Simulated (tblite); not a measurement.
Species: C4H10Si2.
Cartesian coordinates in Å at the GFN2-xTB level; atoms count from 1:
```xyz
16
C4H10Si2 angstrom
Si    -2.382    0.374   -0.264
C     -1.071   -0.996   -0.019
C      0.297   -0.441   -0.063
C      1.202   -0.419   -1.055
Si     2.489    0.528   -0.069
C      0.958    0.294    1.079
H     -3.709   -0.248   -0.254
H     -2.145    1.043   -1.543
H     -2.296    1.343    0.830
H     -1.194   -1.750   -0.799
H     -1.243   -1.479    0.945
H      1.093   -0.846   -2.040
H      3.708   -0.167    0.347
H      2.786    1.908   -0.453
H      1.084   -0.324    1.968
H      0.415    1.190    1.377
```

Method: GFN2-xTB as coded in tblite; computed harmonic values from a numerical Hessian at the method's own geometry, unscaled. Errors from tens to a few hundred cm⁻¹ against measured bands are possible. Modes of hydrogen on silicon can be 10 to 20 % off. One conformer, not necessarily the lowest.

Harmonic wavenumbers (cm⁻¹): 48.6, 87.6, 109.3, 182.8, 310.2, 437.1, 453.1, 471.8, 478.1, 506.4, 573.4, 610.1, 693.2, 709.4, 745.5, 774.5, 780.2, 783.5, 794.5, 797.6, 829.5, 832.6, 927.1, 1052.6, 1082.9, 1124.1, 1161.2, 1191.5, 1282.4, 1453.3, 1469.6, 1621.0, 2239.7, 2253.3, 2255.6, 2265.4, 2273.3, 2957.6, 2968.0, 2968.6, 2988.9, 3066.8.

A = 5974, B = 1097, C = 1065 MHz; mass 114.032 u (most abundant isotopes); point group C1, symmetry number 1.

Q: What is the zero-point energy?

A: Half the sum of the wavenumbers: 25306 cm⁻¹ = 302.72 kJ/mol.

Q: What is S at 400 K and 1 bar for an ideal gas of classical rigid rotors and harmonic oscillators?

A: Translation 174.04, rotation 121.75, vibration 135.18: S = 431.0 J/(mol K).

Q: And Cp and H(400 K) − H(0)?

A: Cp = 185.24 J/(mol K), of which vibrations give 151.98 (their classical limit is 42 R = 349.2); H(400 K) − H(0) = 42.53 kJ/mol without the zero-point energy, 29.23 from vibrations.

Q: Blend soft modes into free rotors: weight 1/[1 + (100 cm⁻¹/ν̃)⁴] for the oscillator and the rest for a rotor with moment μB/(μ + B), μ = h/(8π²ν), B = 10⁻⁴⁴ kg m². What vibrational entropy results?

A: 124.76 J/(mol K) in place of 135.18, which changes −T·S at 400 K by +4.17 kJ/mol.

Q: How do the functions run with temperature in this model?

A: 
```json
{"T (K)": "50", "S (J/(mol K))": "237.2", "Cp (J/(mol K))": "50.5", "H − H(0) (kJ/mol)": "2.02", "G − H(0) (kJ/mol)": "-9.84", "ln q(vib)": "0.42"}
{"T (K)": "100", "S (J/(mol K))": "276.7", "Cp (J/(mol K))": "64.8", "H − H(0) (kJ/mol)": "4.91", "G − H(0) (kJ/mol)": "-22.76", "ln q(vib)": "1.35"}
{"T (K)": "298.15", "S (J/(mol K))": "382.2", "Cp (J/(mol K))": "147.2", "H − H(0) (kJ/mol)": "25.53", "G − H(0) (kJ/mol)": "-88.42", "ln q(vib)": "5.27"}
{"T (K)": "373.15", "S (J/(mol K))": "418.4", "Cp (J/(mol K))": "176.1", "H − H(0) (kJ/mol)": "37.68", "G − H(0) (kJ/mol)": "-118.45", "ln q(vib)": "6.88"}
{"T (K)": "500", "S (J/(mol K))": "475.6", "Cp (J/(mol K))": "214.6", "H − H(0) (kJ/mol)": "62.58", "G − H(0) (kJ/mol)": "-175.21", "ln q(vib)": "9.68"}
{"T (K)": "750", "S (J/(mol K))": "573.1", "Cp (J/(mol K))": "265.8", "H − H(0) (kJ/mol)": "123.14", "G − H(0) (kJ/mol)": "-306.68", "ln q(vib)": "15.09"}
{"T (K)": "1000", "S (J/(mol K))": "654.4", "Cp (J/(mol K))": "298.6", "H − H(0) (kJ/mol)": "193.97", "G − H(0) (kJ/mol)": "-460.40", "ln q(vib)": "20.13"}
```

q(vib) and H(0) count from the zero-point level.

Q: Which modes carry the vibrational entropy at 400 K?

A: 48.6 cm⁻¹: 22.83; 87.6 cm⁻¹: 17.95; 109.3 cm⁻¹: 16.13; 182.8 cm⁻¹: 11.95; 310.2 cm⁻¹: 7.82; 437.1 cm⁻¹: 5.36 J/(mol K); the other 36 give 53.14 together.

Hindered rotation and anharmonicity are outside this model. Other conformers, if any are populated, would add a mixing term that is left out. The structure is chiral; the term R ln 2 for an equal mix with its mirror image is left out.

The GFN2-xTB harmonic vibrations run behind this (16 atoms in its input) took 1.7 s of wall time on one thread of Intel Xeon at 2.5 GHz, with a peak memory of 0.18 GiB. The host was shared with other jobs.
